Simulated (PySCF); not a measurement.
Isomers of C7H12N2, mass 124.100 u with the commonest isotopes. Method: PBE0/pcSseg-1 in PySCF (dipole) on a GFN2-xTB geometry, gas phase. One conformer each, none proved a minimum here; rigid rotors.

Question: Order these by out-of-plane moment Σ m c² = (Ia + Ib − Ic)/2, smallest first.
A. `[CH3:1][CH2:2][CH2:3][n:4]1[cH:5][c:6]([CH3:7])[cH:8][n:9]1` with C1–C2–C3–N4 -66°, C2–C3–N4–C5 104°
B. `[CH2:1]=[CH:2][N:3]1[CH2:4][CH2:5][C:6]([CH2:7][CH3:8])=[N:9]1` with C1–C2–N3–C4 0°, C5–C6–C7–C8 78°
C. `[CH2:1]=[CH:2]/[C:3](=[N:4]\[N:5]=[CH2:6])[CH:7]([CH3:8])[CH3:9]` with C1–C2–C3–N4 -173°, C3–N4–N5–C6 102°, C2–C3–C7–C8 -163°
D. `[H]/[N:9]=[CH:8]/[CH2:7]/[CH:6]=[C:4](\[CH2:3][N:2]=[CH2:1])[CH3:5]` with C1–N2–C3–C4 123°, N2–C3–C4–C5 71°, C4–C6–C7–C8 78°, C6–C7–C8–N9 -125°
E. `[CH3:1][CH:2]([CH3:3])[c:4]1[cH:5][n:6]([CH3:7])[cH:8][n:9]1` with C1–C2–C4–C5 119°
F. `[H]/[N:1]=[CH:2]\[C@:3]1([CH2:4][NH2:5])[CH2:6][C:7]12[CH2:8][CH2:9]2` with N1–C2–C3–C4 -12°, C2–C3–C4–N5 58°, C3–C4–N5–H 178° and 59°
G. `[CH3:1][CH2:2][n:3]1[n:4][c:5]([CH3:6])[cH:7][c:8]1[CH3:9]` with C1–C2–N3–N4 90°
H. `[CH3:1][c:2]1[cH:3][cH:4][n:5][n:6]1[CH:7]([CH3:8])[CH3:9]` with N5–N6–C7–C8 61°

Answer: G (23.18 u·Å²), B (24.54 u·Å²), D (30.18 u·Å²), C (36.64 u·Å²), A (44.55 u·Å²), E (55.25 u·Å²), H (55.55 u·Å²), F (79.78 u·Å²).

Question: Order these by rotational constant B, largest first.
A. `[CH2:1]=[CH:2]/[C:3](=[N:4]\[N:5]=[CH2:6])[CH:7]([CH3:8])[CH3:9]` with C1–C2–C3–N4 -173°, C3–N4–N5–C6 102°, C2–C3–C7–C8 -163°
B. `[CH3:1][CH:2]([CH3:3])[c:4]1[cH:5][n:6]([CH3:7])[cH:8][n:9]1` with C1–C2–C4–C5 119°
C. `[H]/[N:9]=[CH:8]/[CH2:7]/[CH:6]=[C:4](\[CH2:3][N:2]=[CH2:1])[CH3:5]` with C1–N2–C3–C4 123°, N2–C3–C4–C5 71°, C4–C6–C7–C8 78°, C6–C7–C8–N9 -125°
D. `[CH3:1][CH2:2][CH2:3][n:4]1[cH:5][c:6]([CH3:7])[cH:8][n:9]1` with C1–C2–C3–N4 -66°, C2–C3–N4–C5 104°
E. `[H]/[N:1]=[CH:2]\[C@:3]1([CH2:4][NH2:5])[CH2:6][C:7]12[CH2:8][CH2:9]2` with N1–C2–C3–C4 -12°, C2–C3–C4–N5 58°, C3–C4–N5–H 178° and 59°
F. `[CH2:1]=[CH:2][N:3]1[CH2:4][CH2:5][C:6]([CH2:7][CH3:8])=[N:9]1` with C1–C2–N3–C4 0°, C5–C6–C7–C8 78°
G. `[CH3:1][CH2:2][n:3]1[n:4][c:5]([CH3:6])[cH:7][c:8]1[CH3:9]` with C1–C2–N3–N4 90°

Answer: C (1420 MHz), E (1345 MHz), G (1291 MHz), A (1232 MHz), D (1002 MHz), B (943.8 MHz), F (894.3 MHz).

Question: Order these by rotational constant A, smallest first.
A. `[CH3:1][CH:2]([CH3:3])[c:4]1[cH:5][n:6]([CH3:7])[cH:8][n:9]1` with C1–C2–C4–C5 119°
B. `[CH3:1][c:2]1[cH:3][cH:4][n:5][n:6]1[CH:7]([CH3:8])[CH3:9]` with N5–N6–C7–C8 61°
C. `[CH3:1][CH2:2][n:3]1[n:4][c:5]([CH3:6])[cH:7][c:8]1[CH3:9]` with C1–C2–N3–N4 90°
D. `[H]/[N:1]=[CH:2]\[C@:3]1([CH2:4][NH2:5])[CH2:6][C:7]12[CH2:8][CH2:9]2` with N1–C2–C3–C4 -12°, C2–C3–C4–N5 58°, C3–C4–N5–H 178° and 59°
E. `[CH2:1]=[CH:2][N:3]1[CH2:4][CH2:5][C:6]([CH2:7][CH3:8])=[N:9]1` with C1–C2–N3–C4 0°, C5–C6–C7–C8 78°
F. `[H]/[N:9]=[CH:8]/[CH2:7]/[CH:6]=[C:4](\[CH2:3][N:2]=[CH2:1])[CH3:5]` with C1–N2–C3–C4 123°, N2–C3–C4–C5 71°, C4–C6–C7–C8 78°, C6–C7–C8–N9 -125°
G. `[CH2:1]=[CH:2]/[C:3](=[N:4]\[N:5]=[CH2:6])[CH:7]([CH3:8])[CH3:9]` with C1–C2–C3–N4 -173°, C3–N4–N5–C6 102°, C2–C3–C7–C8 -163°
H. `[CH3:1][CH2:2][CH2:3][n:4]1[cH:5][c:6]([CH3:7])[cH:8][n:9]1` with C1–C2–C3–N4 -66°, C2–C3–N4–C5 104°

Answer: F (1949 MHz), G (2088 MHz), D (2302 MHz), B (2484 MHz), C (2646 MHz), H (3501 MHz), A (4087 MHz), E (4395 MHz).

```tsv
SMILES	point group	Ia (u·Å²)	Ib (u·Å²)	Ic (u·Å²)	κ	μa (D)	μb (D)	μc (D)
CC(C)c1cn(C)cn1	–	123.66	535.46	548.63	-0.99	3.43	1.96	0.05
C=CN1CCC(CC)=N1	C1	115.00	565.11	631.04	-0.95	1.77	2.06	0.08
[H]/N=C\[C@]1(CN)CC12CC2	C1	219.52	375.66	435.62	-0.68	2.49	3.03	1.25
CCCn1cc(C)cn1	C1	144.34	504.21	559.44	-0.92	0.64	1.76	1.09
C=C/C(=N\N=C)C(C)C	C1	242.04	410.19	578.96	-0.41	0.24	1.14	1.02
[H]/N=C/C/C=C(/C)CN=C	C1	259.26	355.83	554.74	-0.02	0.70	0.74	0.79
Cc1ccnn1C(C)C	Cs	203.49	355.42	447.80	-0.57	0.41	2.53	0.00
CCn1nc(C)cc1C	C1	190.98	391.50	536.12	-0.59	1.89	1.48	0.13
```

Time and hardware: 8 timed runs behind this (PBE0/pcSseg-1 NMR shielding; inputs of 21 atoms) took 30 s to 2.5 min of wall time each (median 65 s), on one thread of various Arm Neoverse and Intel Xeon processors (where recorded). Some hosts were shared with other jobs, which can slow a run.
